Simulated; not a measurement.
Dy2+, configuration [Xe] 4f10 (the NIST ground configuration). Calculated with a radial shooting solver on a logarithmic mesh with Libxc functionals: scalar-relativistic Kohn-Sham, PBE, spin-unpolarised, spherical densities, finite nucleus; Fermi nuclear charge, rms radius 5.2218 fm.

Local quantities along the radius. ELF = 1/(1 + alpha^2) is the electron localisation function; alpha = (tau - tau_W)/tau_unif compares the Pauli kinetic energy density with that of the uniform gas; 4 pi r^2 rho is in e/bohr; -r V(r) is the screened charge that the Kohn-Sham potential presents (atomic units); s = |grad rho|/(2 (3 pi^2)^(1/3) rho^(4/3)) is the reduced gradient. tau is taken from the large components.

| r (bohr) | ELF | alpha | 4 pi r^2 rho | -r V(r) | s |
|---|---|---|---|---|---|
| 0.0019 | 0.999 | 0.02695 | 12.82 | 65.31 | 0.6476 |
| 0.002554 | 0.999 | 0.03036 | 19.74 | 65.06 | 0.5968 |
| 0.003461 | 0.999 | 0.03626 | 29.81 | 64.70 | 0.5665 |
| 0.004691 | 0.998 | 0.04650 | 43.14 | 64.23 | 0.5562 |
| 0.006358 | 0.996 | 0.06527 | 58.96 | 63.60 | 0.5656 |
| 0.008616 | 0.990 | 0.1028 | 74.71 | 62.77 | 0.5958 |
| 0.01168 | 0.967 | 0.1860 | 85.90 | 61.70 | 0.6467 |
| 0.01583 | 0.869 | 0.3885 | 88.16 | 60.31 | 0.7063 |
| 0.02145 | 0.578 | 0.8544 | 82.24 | 58.55 | 0.7134 |
| 0.02884 | 0.338 | 1.399 | 78.32 | 56.40 | 0.5514 |
| 0.03908 | 0.424 | 1.167 | 89.14 | 53.73 | 0.3176 |
| 0.05297 | 0.684 | 0.6803 | 111.0 | 50.53 | 0.3006 |
| 0.07178 | 0.723 | 0.6184 | 116.3 | 46.71 | 0.4259 |
| 0.09729 | 0.449 | 1.107 | 96.40 | 42.27 | 0.4823 |
| 0.1319 | 0.383 | 1.268 | 90.89 | 37.35 | 0.2582 |
| 0.1787 | 0.693 | 0.6662 | 104.8 | 32.14 | 0.2721 |
| 0.2422 | 0.652 | 0.7300 | 81.43 | 26.74 | 0.5222 |
| 0.3256 | 0.236 | 1.802 | 47.57 | 21.44 | 0.4471 |
| 0.4413 | 0.575 | 0.8601 | 52.62 | 16.39 | 0.1731 |
| 0.598 | 0.699 | 0.6570 | 48.31 | 11.76 | 0.4135 |
| 0.8105 | 0.408 | 1.204 | 25.31 | 8.118 | 0.6111 |
| 1.098 | 0.373 | 1.296 | 14.05 | 5.634 | 0.5111 |
| 1.489 | 0.600 | 0.8168 | 8.736 | 4.076 | 0.6585 |
| 2.018 | 0.476 | 1.048 | 3.425 | 3.129 | 1.208 |
| 2.734 | 0.105 | 2.912 | 0.6970 | 2.633 | 2.535 |
| 3.676 | 0.004 | 15.52 | 0.07580 | 2.432 | 6.116 |
| 4.982 | 0.000 | 138.6 | 0.003975 | 2.203 | 17.63 |
| 6.753 | 0.000 | 1417 | 0.0001081 | 2.069 | 63.85 |

On this mesh the ELF has minima near r = 0.029, 0.11, 0.33, 0.94 bohr, which separate the shells, and maxima near 0.062 (0.74), 0.21 (0.74), 0.51 (0.71), 1.5 (0.60).

Self-consistent cycle (total energy in hartree, residual of the potential): 1: -12143.58425, 1e+01; 2: -12153.68805, 5e+00; 3: -12155.27905, 1e+00; 4: -12154.74849, 2e+00; 5: -12155.51056, 1e-01; 6: -12155.51469, 1e-01; 7: -12155.51730, 5e-02; 8: -12155.51792, 1e-02; 9: -12155.51796, 1e-03; 10: -12155.51796, 4e-04; 11: -12155.51796, 1e-04; 12: -12155.51796, 8e-06; 13: -12155.51796, 2e-07; 14: -12155.51796, 8e-09.

Time and hardware: the run behind this took 0.19 s of wall time on one thread (processor not recorded).
